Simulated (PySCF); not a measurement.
C₈H₁₂Ge, SMILES c1c(cccc1)C[CH2][GeH3] (GFN2-xTB optimised geometry):

```
21

Ge    -0.290    -2.487    -2.692
C     -1.846    -2.260    -1.498
C     -1.474    -1.917    -0.053
C     -0.712    -0.626     0.000
C     -1.382     0.591    -0.003
C     -0.679     1.782    -0.004
C      0.706     1.772    -0.003
C      1.383     0.564     0.000
C      0.677    -0.626     0.000
H      0.702    -3.451    -2.120
H     -0.735    -3.052    -4.006
H      0.430    -1.213    -2.983
H     -2.486    -1.474    -1.904
H     -2.430    -3.183    -1.510
H     -2.385    -1.838     0.547
H     -0.862    -2.722     0.361
H     -2.463     0.604    -0.001
H     -1.212     2.722    -0.006
H      1.255     2.702    -0.003
H      2.463     0.549     0.003
H      1.209    -1.569     0.011
```

Method: PBE0/def2-SVP run with PySCF.

Task: What are the frontier orbital energies and the dipole moment?

Result: HOMO-2 -8.38 eV, HOMO-1 -7.28 eV, HOMO -7.04 eV, LUMO -0.13 eV, LUMO+1 -0.04 eV; dipole moment 0.78 D.

On the same geometry PySCF with PBE/def2-SVP gives HOMO-2 -7.11 eV, HOMO-1 -6.24 eV, HOMO -6.02 eV, LUMO -1.02 eV, LUMO+1 -0.95 eV; dipole moment 0.80 D.

Meta-Löwdin charges at PBE0/def2-SVP: Ge1 0.34, C2 -0.35, C3 -0.17, C4 0.02, C5 -0.12, C6 -0.10, C7 -0.11, C8 -0.10, C9 -0.12, H10 -0.07, H11 -0.07, H12 -0.06, H13 0.10, H14 0.10, H15 0.10, H16 0.10, H17 0.10, H18 0.11, H19 0.11, H20 0.11, H21 0.10.
